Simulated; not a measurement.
Coulomb parameter of the 5f shell of the einsteinium ion Es+ in the model configuration [Rn] 5f9.5 6d1.5 7s1, as a second difference U = [E(n + 1) + E(n - 1) - 2 E(n)] / (1)^2 with all orbitals relaxed. "Bare": the charge of the atom changes with n. "Screened": the 6d shell takes up the change at fixed total charge, which measures U(5f,5f) + U(6d,6d) - 2 U(5f,6d). Calculated with a radial shooting solver on a logarithmic mesh with Libxc functionals: scalar-relativistic Kohn-Sham, r2SCAN, spin-unpolarised, spherical densities, finite nucleus; meta-GGA in the generalised Kohn-Sham scheme; Fermi nuclear charge, rms radius 5.85 fm (estimated from 0.836 A^(1/3) + 0.57 fm).

case,configuration,E - E(n) (eV)
start,[Rn] 5f9.5 6d1.5 7s1,0.000
bare +1,[Rn] 5f10.5 6d1.5 7s1,-12.051
bare -1,[Rn] 5f8.5 6d1.5 7s1,25.043
screened +1,[Rn] 5f10.5 6d0.5 7s1,-8.348
screened -1,[Rn] 5f8.5 6d2.5 7s1,11.588

U(bare) = 12.991 eV, U(screened by 6d) = 3.240 eV, against the Slater integral F0(5f,5f) = 22.869 eV with frozen orbitals.

Time and hardware: 5 timed runs behind this needed 0.18 to 0.21 s of wall time each (median 0.19 s), on one thread (processor not recorded).
